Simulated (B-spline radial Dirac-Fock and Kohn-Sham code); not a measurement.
# Core and valence levels of Np⁹¹⁺

System: Np⁹¹⁺, configuration 1s2; nuclear rms radius 5.7436 fm (A = 237).

Input of the calculation (task.json; shells as n, l, electrons):

```json
{"items": [{
  "Z": 93,
  "q": 91,
  "cfg": [[1, 0, 2]],
  "A": 237,
  "rrms": 5.7436,
  "do": ["binding"]
}]}
```

Command: `python xray_run.py task.json out`

The computed values come from a radial B-spline solver: Dirac-Fock ΔSCF + Breit + QED. No correlation. Energies are counted from the vacuum level.

All terms are in eV, carry their sign (relaxation lowers the binding energy) and add up to the binding energy; ⟨r⟩ is the mean radius of the orbital in the initial state.

| subshell | −ε (Koopmans) | relaxation | Gaunt | retardation | QED | binding energy | ⟨r⟩ (bohr) |
| --- | --- | --- | --- | --- | --- | --- | --- |
| K (1s) | 133519.9 | -2.53 | -341.93 | 0.00 | -272.46 | 132902.9 | 0.013 |

For the deepest level, K (1s), the Breit terms make up -0.257 % of the binding energy, QED -0.205 % and orbital relaxation -0.002 %.

Going to the tabulated ground configuration of the next ion removes an electron from K (1s), computed at 132902.9 eV. NIST lists 132911 ± 3 eV as the ionisation energy of this species (theoretical), +8.06 eV from the computed value.
